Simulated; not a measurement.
No2+, configuration [Rn] 5f14. All-electron calculation, Dirac Kohn-Sham, PBE, spin-unpolarised, spherical densities, point nucleus. Program: a radial shooting solver on a logarithmic mesh with Libxc functionals.

Normalised radial functions P(r) = r R(r) (large component), r in bohr:

r           5d3/2    5d5/2    5f5/2
0.001855   0.0005   0.0001   0.0000
0.002493   0.0010   0.0003   0.0000
0.003326   0.0019   0.0008   0.0000
0.004471   0.0037   0.0018   0.0000
0.006011   0.0073   0.0040   0.0001
0.008082   0.0144   0.0087   0.0002
0.01087    0.0282   0.0188   0.0004
0.01449    0.0534   0.0386   0.0012
0.01949    0.1001   0.0773   0.0031
0.0262     0.1787   0.1462   0.0081
0.03522    0.2971   0.2557   0.0205
0.04736    0.4440   0.4007   0.0486
0.06367    0.5634   0.5343   0.1067
0.08492    0.5428   0.5494   0.2074
0.1142     0.2550   0.3122   0.3585
0.1535    -0.2875  -0.2000   0.5149
0.2064    -0.7585  -0.7038   0.5652
0.2775    -0.6521  -0.6923   0.3717
0.373      0.1665   0.0449  -0.0985
0.4975     1.0861   0.9764  -0.6519
0.6689     1.3984   1.3780  -1.0217
0.8994     0.9979   1.0483  -1.0311
1.209      0.4432   0.4977  -0.7904
1.626      0.1222   0.1487  -0.4951
2.186      0.0194   0.0262  -0.2597
2.915      0.0017   0.0026  -0.1151
3.919      0.0001   0.0001  -0.0386
5.269      0.0000   0.0000  -0.0087

5d3/2: eigenvalue -170.51 eV, 2 radial nodes at r = 0.133, 0.355 bohr, <r> = 0.701 bohr, 90 % of the charge inside 1.02 bohr. 5d5/2: eigenvalue -154.30 eV, 2 radial nodes at r = 0.138, 0.368 bohr, <r> = 0.729 bohr, 90 % of the charge inside 1.06 bohr. 5f5/2: eigenvalue -21.996 eV, 1 radial node at r = 0.354 bohr, <r> = 1.03 bohr, 90 % of the charge inside 1.66 bohr.

Timing: the calculation behind this took 0.21 s of wall time on one thread (processor not recorded).
